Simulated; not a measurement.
C₈H₃₂Al₂P₂Si₄⁺, that is (Et2Al-mu-PSiH3)2 with one electron fewer. Total charge 1; doublet. Geometry PBE-D4/def2-SVP, that of the neutral singlet; atoms count from 1.

Cartesian coordinates in Å:
```
Al -1.4754 -0.1412 -1.2624
C -1.4780 1.1259 -2.7884
C -0.4304 2.2499 -2.7731
C -2.8481 -1.5532 -0.9909
C -4.2755 -1.0109 -0.8089
P -1.1512 1.0589 0.8790
Si -2.4786 0.2993 2.5332
Si -1.3508 3.3008 0.9903
Al 1.1482 0.2326 1.1697
C 1.2523 -0.9809 2.7395
C 2.4861 -1.8982 2.7620
C 2.4478 1.6608 0.7046
C 3.8963 1.1666 0.5547
P 0.7618 -1.1043 -0.8717
Si 2.2649 -0.9048 -2.5365
Si 0.5790 -3.3198 -0.5086
H -1.3706 0.5140 -3.7148
H -2.5035 1.5589 -2.8517
H 0.6072 1.8542 -2.7300
H -0.5473 2.9126 -1.8886
H -0.4864 2.9046 -3.6697
H -2.8058 -2.2380 -1.8693
H -2.5636 -2.1840 -0.1189
H -4.3555 -0.3447 0.0775
H -5.0292 -1.8166 -0.6697
H -4.6056 -0.4107 -1.6835
H -3.8686 0.8600 2.4022
H -2.5270 -1.1987 2.4344
H -1.9172 0.7011 3.8696
H -0.1263 3.9292 0.3869
H -1.4656 3.7158 2.4347
H -2.5760 3.7646 0.2499
H 0.3222 -1.5926 2.7778
H 1.2215 -0.3535 3.6602
H 2.5014 -2.5788 3.6413
H 3.4333 -1.3191 2.7882
H 2.5389 -2.5444 1.8590
H 2.1092 2.1561 -0.2337
H 2.3914 2.4540 1.4854
H 4.5993 1.9741 0.2542
H 4.2870 0.7372 1.5015
H 3.9866 0.3668 -0.2124
H 3.4770 -1.7431 -2.2328
H 2.6624 0.5389 -2.6491
H 1.6687 -1.3620 -3.8404
H -0.1275 -3.9905 -1.6549
H 1.9401 -3.9399 -0.3466
H -0.2188 -3.5071 0.7505
```

Single mean-field runs in def2-TZVP are fitted with def2-universal-jkfit.

**Question.** Estimate the Mulliken populations of the heavy atoms from the PBE0/def2-TZVP orbitals of the program.

**Answer.** 
| atom | charge (e) | spin (α − β) |
| --- | --- | --- |
| Al1 | 0.28 | 0.03 |
| C2 | -0.32 | 0.07 |
| C3 | -0.35 | 0.00 |
| C4 | -0.31 | 0.10 |
| C5 | -0.38 | 0.01 |
| P6 | -0.14 | 0.23 |
| Si7 | 0.03 | -0.01 |
| Si8 | 0.03 | -0.01 |
| Al9 | 0.26 | 0.03 |
| C10 | -0.31 | 0.10 |
| C11 | -0.37 | 0.01 |
| C12 | -0.30 | 0.07 |
| C13 | -0.38 | 0.01 |
| P14 | -0.13 | 0.24 |
| Si15 | 0.01 | -0.01 |
| Si16 | 0.03 | -0.01 |
Mulliken values depend strongly on the basis.

**Question.** Where does the spin sit?

**Answer.** Summed by element: Al 0.06, C 0.36, P 0.48, Si -0.03, H 0.13, of 1 unpaired in all. Largest on single atoms: P14 0.24, P6 0.23, C4 0.10.

**Question.** And the Mayer bond orders between heavy atoms (over 0.3)?

**Answer.** Al1–C2 1.02 (1.98 Å); Al1–C4 0.98 (1.99 Å); Al1–P6 0.58 (2.48 Å); Al1–P14 0.60 (2.47 Å); C2–C3 0.98 (1.54 Å); C4–C5 0.99 (1.54 Å); P6–Si7 0.97 (2.25 Å); P6–Si8 0.97 (2.25 Å); P6–Al9 0.61 (2.46 Å); Al9–C10 0.99 (1.99 Å); Al9–C12 1.01 (1.99 Å); Al9–P14 0.59 (2.47 Å); C10–C11 0.98 (1.54 Å); C12–C13 0.98 (1.54 Å); P14–Si15 0.97 (2.25 Å); P14–Si16 0.97 (2.25 Å).
